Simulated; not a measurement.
**Abstraction of H: SiH(CH3)(NH2)2 + HO2 → Si(CH3)(NH2)2 + H2O2**

Gas-phase species: SiH(CH3)(NH2)2, singlet; HO2 (hydroperoxy) `[O]O`, doublet; Si(CH3)(NH2)2, doublet; H2O2 `OO`, singlet. A radical takes H: the energy is the difference in strength between the Si–H bond broken and the O–H bond made.

Shapes, held fixed at every level: PBE0-D4/def2-TZVP. Flexible molecules stand in one conformer, not always the lowest. Programs: an electronic-structure code. The zero-point and thermal change to 298 K, harmonic and unscaled (PBE0-D4/def2-TZVP), is +9.3 kJ/mol.

```json
{"level": "MP2/def2-TZVPP", "kind": "perturbation theory", "ΔH(298 K) (kJ/mol)": "+7.7", "less CCSD(T)/CBS estimate": "-21.5"}
{"level": "SPW92/def2-TZVPP", "kind": "LDA", "ΔH(298 K) (kJ/mol)": "+18.9", "less CCSD(T)/CBS estimate": "-10.3"}
{"level": "r2SCAN-D4/def2-TZVPP", "kind": "meta-GGA", "ΔH(298 K) (kJ/mol)": "+37.8", "less CCSD(T)/CBS estimate": "+8.6"}
{"level": "BHLYP-D4/def2-TZVPP", "kind": "global hybrid", "ΔH(298 K) (kJ/mol)": "+53.5", "less CCSD(T)/CBS estimate": "+24.3"}
{"level": "wB97M-V/def2-TZVPP", "kind": "range-separated hybrid", "ΔH(298 K) (kJ/mol)": "+46.6", "less CCSD(T)/CBS estimate": "+17.4"}
{"level": "B2PLYP/def2-TZVPP", "kind": "double hybrid", "ΔH(298 K) (kJ/mol)": "+38.8", "less CCSD(T)/CBS estimate": "+9.6"}
{"level": "CCSD(T)/def2-TZVPP", "kind": "coupled cluster or CI", "ΔH(298 K) (kJ/mol)": "+35.8", "less CCSD(T)/CBS estimate": "+6.6"}
{"level": "CCSD(T)/CBS estimate", "kind": "coupled cluster or CI", "ΔH(298 K) (kJ/mol)": "+29.2", "less CCSD(T)/CBS estimate": "0.0"}
```

The highest level, CCSD(T)/CBS estimate, gives ΔH(298 K) = +29.2 kJ/mol; the levels span +7.7 to +53.5. The column of differences is taken from that level and isn't an error. No measured value is set beside it here. Open shells run unrestricted. The CBS estimate extrapolates MP2 from def2-TZVPP and def2-QZVPP and adds CCSD(T) − MP2 in the triple-zeta set, cores frozen.

Run times: 32 timed runs behind this (inputs of 3 to 12 atoms) needed 0.3 s to 16 min of wall time each (median 4.4 s), on 2 to 4 threads of AMD EPYC 7R13 or Arm Neoverse V2 (where recorded). For example: BHLYP-D4/def2-TZVPP single point (4 runs), 0.5 to 4.6 s each; PBE0-D4/def2-TZVP vibrational analysis (4 runs), 4 s to 1.9 min each. Launch command of the longest: `dft run in.yaml --threads 4 --pin off --events-out ev --progress --plain --max-ram 10444MiB`. The times give a sense of scale, and aren't a controlled comparison. Some hosts were shared with other jobs. The program was a development build.
